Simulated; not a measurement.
Kinetic energies: the exact non-interacting value of the Kohn-Sham orbitals and orbital-free approximations, as 100 (|E| - |E exact|)/|E exact|, negative where the magnitude is too small. Species: Cu+ [Ar] 3d10; Ra [Rn] 7s2. Calculated with a radial shooting solver on a logarithmic mesh with Libxc functionals: non-relativistic Kohn-Sham, exchange-only PBE, spin-polarised, spherical densities, point nucleus. Every spin shell is full or empty, so the densities are truly spherical. Functionals are evaluated on that one density, not self-consistently.

functional           Cu+       Ra
exact (hartree)  1638.67  23092.7
Thomas-Fermi       -6.46    -4.46
TF + vW           +43.48   +29.82
TF + vW/9          -0.91    -0.65
LC94               -0.15    +0.04
APBEK              -0.06    +0.06
revAPBEK           +0.19    +0.19
Perdew 92          -0.90    -0.64
LKT               +23.64   +15.36
DePristo-Kress     -0.23    -0.19

Cost: of two timed runs behind this, the shorter took 0.19 s of wall time and the longer 0.32 s, on one thread (processor not recorded).
